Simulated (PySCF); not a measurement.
The aim was a calculation of C4H5 (SMILES [C-]1=CCC1), charge -1, singlet, geometry from GFN2-xTB with HF/6-31G, TDA (PySCF).

Input for PySCF:
```python
from pyscf import gto, scf, tdscf

mol = gto.Mole()
mol.atom = '''
    C    -0.02533349   -0.75783853    0.94342053
    C    -0.00802865    0.60486190    0.84022569
    C     0.00230685   -0.80474510   -0.64553953
    C     0.01991368    0.73726238   -0.65092230
    H    -0.01158461    1.42895093    1.56860418
    H    -0.88380700   -1.24413323   -1.13304446
    H     0.89493994   -1.26433309   -1.10150643
    H     0.92355016    1.19102984   -1.11280146
    H    -0.85624889    1.21124164   -1.14435815
'''
mol.basis = '6-31g'
mol.charge = -1
mol.verbose = 3
mol.build()

mf = scf.RHF(mol)
mf.kernel()
td = mf.TDA()
td.nstate = 5
td.kernel()
td.analyze()
```

The log (banner, timings and long lists left out):

```
converged SCF energy = -154.140428571409
<class 'pyscf.tdscf.rhf.TDA'> does not have attributes  nstate
Excitation energies (eV)
[4.70408154 7.83167157 8.04120643]

** Singlet excitation energies and oscillator strengths **
Excited State   1:      4.70408 eV    263.57 nm  f=0.0185
Excited State   2:      7.83167 eV    158.31 nm  f=0.0016
Excited State   3:      8.04121 eV    154.19 nm  f=0.3650
```

Problem. Find the mistake and give the fix.

Solution. td.nstate is no attribute, so the default of three states ran. The run ends without an error and gives excitation energies of 4.70, 7.83, 8.04 eV, where the correct input gives 4.70, 7.83, 8.04, 8.52, 8.55 eV. Mend: td.nstates.
```diff
 td = mf.TDA()
-td.nstate = 5
+td.nstates = 5
 td.kernel()
```
